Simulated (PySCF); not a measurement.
These are PBE-D3(BJ)/def2-TZVP // PBE-D3(BJ)/def2-SVP run with PySCF 2.14.0 values and carry that method's errors. Isolated molecules, 0 K electronic values unless said otherwise. One relaxed conformer stands for a flexible species; it need not be the lowest. Excitations are Tamm–Dancoff values on a coarser integration grid. The basis has no diffuse functions, so Rydberg states are missing or too high.

Reference species (SMILES): `C[CH2][In]([CH2]C)[N](C)C` (neutral, multiplicity 1).

```json
{
 "LUMO": "-1.33 eV",
 "S1 excitation (TDA)": "3.47 eV",
 "S1–T1 gap (TDA)": "0.73 eV"
}
```

Changed species: `C[CH2][In]([CH2]C)[CH2]C` (3 of 3 N(CH3)2 replaced by C2H5; the reference has 2 of 3 N(CH3)2 replaced by C2H5).

Give the shifts of the LUMO, S1 excitation (TDA) and S1–T1 gap (TDA).

the LUMO drops by 0.33 eV, to -1.66 eV; the S1 excitation (TDA) rises by 0.24 eV, to 3.71 eV; the S1–T1 gap (TDA) falls by 0.53 eV, to 0.20 eV.
